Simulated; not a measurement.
Harmonic frequencies (cm⁻¹) at PBE0-D4/def2-TZVP from the program: 135, 164, 247, 412, 623, 676, 700, 837, 917, 966, 1006, 1172, 1399, 1412, 3098, 3104, 3158, 3177.

**Question.** Which molecule is it?
A. `C=[CH][AlH][Cl]`
B. `O=CN[SiH3]`
C. `[AlH2]/[CH]=C/Cl`
D. `[Cl][Al]1[CH2][CH2]1`

**Answer.** D.

Wall-clock times of runs on species here: PBE0-D4/def2-TZVP vibrational analysis (4 runs), 97 s to 2.1 min each. They ran on 2 threads of Arm Neoverse V2 or Intel Xeon Platinum 8259CL (where recorded). Some shared hosts; development build.
